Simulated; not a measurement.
Cost and result up the ladder for Ru3(CO)9Te2 (Te₂Ru₃C₉O₉) (23 atoms). Charge 0, multiplicity 1. Geometry: PBE-D4/def2-SVP.

```xyz
23

Ru   -0.7158   -1.0344    0.3881
C     0.0372   -2.7514    0.1334
O     0.4097   -3.8378   -0.0417
C    -2.3989   -1.2778   -0.4421
O    -3.4168   -1.5277   -0.9433
C    -1.3444   -1.3959    2.1284
O    -1.7457   -1.6490    3.1875
Ru   -1.2812    1.6243   -0.6373
C    -0.5763    3.2788   -1.1582
O    -0.1383    4.3078   -1.4676
C    -2.4986    1.4525   -2.0930
O    -3.2348    1.3757   -2.9841
C    -2.6178    2.2538    0.5668
O    -3.4327    2.6305    1.2987
Ru    2.1143   -0.4115    0.2083
C     2.7602   -0.9790    1.9088
O     3.1472   -1.3302    2.9427
C     3.4093    0.8903   -0.1609
O     4.2101    1.7021   -0.3757
C     2.9740   -1.8301   -0.7284
O     3.5208   -2.6776   -1.2985
Te    0.3702    1.2290    1.4711
Te    0.4483   -0.0425   -1.9028
```

The program on 2 threads of AMD EPYC 7R13 on a shared host and a share (18 GiB) of an NVIDIA H100 80GB HBM3. Times are rough, and most runs start from the orbitals of an earlier one. r2SCAN0-D4/def2-TZVP serves as the yardstick here, not as an exact answer. Differences are given only for rows in sets of like size (and for xTB, whose basis is part of the method), since another set adds its own error. Binding counts from free atoms at the same level (Ru quintet, C triplet, O triplet, Te triplet; other spins of the atoms weren't run), without zero-point energy or a counterpoise term.

In the def2 sets Ru, Te take a core potential; there is no spin–orbit coupling. B3LYP takes the VWN-RPA correlation. Correlated methods freeze 26 core orbitals; core or outer-core shells of Ru, Te are correlated, in sets that lack core-valence functions. The rows differ in basis, and correlated rows in double-zeta sets carry the largest basis error. Single mean-field runs in def2-TZVP are fitted with def2-universal-jkfit.

Correlated methods converge slowly with the basis, most of all in double-zeta sets.

```json
{"level": "RPA@PBE/def2-SVP", "functions": "397", "binding energy per atom (eV)": "5.21", "difference from r2SCAN0-D4/def2-TZVP (eV)": "–", "remarks": "–"}
{"level": "r2SCAN0-D4/def2-TZVP", "functions": "778", "binding energy per atom (eV)": "5.46", "difference from r2SCAN0-D4/def2-TZVP (eV)": "0.00", "remarks": "–"}
{"level": "PBE-D4/def2-SVP", "functions": "397", "binding energy per atom (eV)": "6.26", "difference from r2SCAN0-D4/def2-TZVP (eV)": "–", "remarks": "–"}
{"level": "MP2/def2-SVP", "functions": "397", "binding energy per atom (eV)": "6.02", "difference from r2SCAN0-D4/def2-TZVP (eV)": "–", "remarks": "test for broken spin undecided"}
{"level": "B3LYP-D4/def2-TZVP (with forces)", "functions": "778", "binding energy per atom (eV)": "5.65", "difference from r2SCAN0-D4/def2-TZVP (eV)": "0.19", "remarks": "–"}
{"level": "PBE-D4/def2-TZVP (with forces)", "functions": "778", "binding energy per atom (eV)": "6.17", "difference from r2SCAN0-D4/def2-TZVP (eV)": "0.71", "remarks": "–"}
{"level": "r2SCAN-D4/def2-TZVP", "functions": "778", "binding energy per atom (eV)": "5.83", "difference from r2SCAN0-D4/def2-TZVP (eV)": "0.37", "remarks": "–"}
{"level": "PBE0-D4/def2-TZVP", "functions": "778", "binding energy per atom (eV)": "5.73", "difference from r2SCAN0-D4/def2-TZVP (eV)": "0.27", "remarks": "–"}
{"level": "B2PLYP/def2-TZVP", "functions": "778", "binding energy per atom (eV)": "5.74", "difference from r2SCAN0-D4/def2-TZVP (eV)": "0.29", "remarks": "test for broken spin undecided"}
{"level": "PBE0-D4/def2-SVP", "functions": "397", "binding energy per atom (eV)": "5.80", "difference from r2SCAN0-D4/def2-TZVP (eV)": "–", "remarks": "–"}
```

Question: Estimate how long each takes.

Answer: PBE-D4/def2-TZVP (with forces) 7 s; PBE-D4/def2-SVP 7 s; PBE0-D4/def2-TZVP 7 s; MP2/def2-SVP 7.5 s; r2SCAN-D4/def2-TZVP 8 s; r2SCAN0-D4/def2-TZVP 8 s; PBE0-D4/def2-SVP 9 s; B3LYP-D4/def2-TZVP (with forces) 9.5 s; RPA@PBE/def2-SVP 11 s; B2PLYP/def2-TZVP 11 s. On shared hardware such times vary by a factor of up to 3.
